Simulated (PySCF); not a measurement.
## From PBE0 to CCSD(T): MNa along the sixth-period p block

PBE0 and CCSD(T) in PySCF with def2-SVP on every atom (core potentials on Tl, Pb, Bi, At), for the lowest determinant that a PBE0 search found; no spin–orbit coupling.

| molecule | state (unpaired electrons) | PBE0 Re (Å) | PBE0 ωe (cm⁻¹) | PBE0 De (eV) | CCSD(T) Re (Å) | CCSD(T) ωe (cm⁻¹) | CCSD(T) De (eV) |
| --- | --- | --- | --- | --- | --- | --- | --- |
| NaTl | singlet (closed shell) | 3.276 | 133 | 0.73 | 3.334 | 130 | 0.70 |
| NaPb | quartet (σ ↑, π ↑↑) | 2.968 | 165 | 1.06 | 3.000 | 170 | 1.05 |
| NaBi | triplet (π ↑↑) | 2.991 | 186 | 1.10 | ? | ? | ? |
| NaAt | singlet (closed shell) | 2.801 | 236 | 2.98 | 2.842 | 231 | 2.87 |

(1) Estimate the CCSD(T) values of NaBi by adding the mean shift from PBE0 to CCSD(T) of the other rows, and compare with the calculation.

(2) What are the mean differences of PBE0 from CCSD(T) over the whole series?

In a basis of this size CCSD(T) is itself not converged; it tends to give bonds that are too long and too weak.

Correlated steps freeze 5 core orbitals. Closed-shell solutions of metal pairs were not tested for spin polarisation, which can lower them a little. UHF and ROHF references stand side by side, which adds small steps between rows. Correlated levels converge slowly with the basis: in double zeta they bind strong bonds too weakly, by up to about 1 eV, and carry superposition errors of some tenths. Spin–orbit coupling is left out, which matters for elements this heavy, above all for dissociation energies. Where the molecule has an RHF reference, its open-shell atoms are computed with UHF. States were picked by a PBE0 search and need not be the measured ground states.

## Answers

(1) The mean shifts are +4.4 pm, -1 cm⁻¹ and -0.05 eV, which give 3.035 Å, 185 cm⁻¹ and 1.05 eV. CCSD(T)/def2-SVP gives Re = 3.063 Å, ωe = 174 cm⁻¹, De = 0.79 eV.

(2) Re -5.1 pm, ωe +4 cm⁻¹, De +0.11 eV.
